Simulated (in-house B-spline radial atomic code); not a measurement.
RPA and G0W0 for Rn³⁺, [Xe] 4f14 5d10 6s2 6p3, highest spin, as one setting changes: the radius of a hard wall (bohr). Start: Hartree-Fock. A dash marks a level of low quasi-particle weight. Computed with an all-electron radial atomic-structure program (B-spline basis): all electrons, scalar-relativistic (spin-free one-electron X2C), finite nucleus, each spin shell either full or empty, empty states to l = 9 with an (l + 1/2)⁻⁴ tail; G0W0 by contour deformation at full frequency.

Without the two-electron picture change, the correlation of inner shells comes somewhat too large for so heavy an element.

Spin-orbit coupling, left out, splits p levels strongly here.

```csv
radius of a hard wall (bohr),mean-field level (eV),G0W0 level (eV),RPA correlation (Eh)
2,45.26,6p up 43.82,-7.304
2.5,-10.924,6p up -12.074,-7.1808
3,-29.568,6p up -30.57,-7.1262
3.5,-36.44,6p up -37.35,-7.0984
4,?,?,?
5,-40.51,6p up -41.29,-7.0749
6,-40.70,6p up -41.44,-7.0724
8,?,?,?
12,-40.72,6p up -41.45,-7.0688
```

Task: What belongs in the row for 8?

Result: mean-field level (eV): -40.72; G0W0 level (eV): 6p up -41.46; RPA correlation (Eh): -7.0705.

Task: What belongs in the row for 4?

Result: mean-field level (eV): -39.10; G0W0 level (eV): 6p up -39.95; RPA correlation (Eh): -7.0846.

Timing: 9 timed runs behind this needed 6.5 to 9.4 s of wall time each (median 7.3 s), on one thread (processor not recorded).
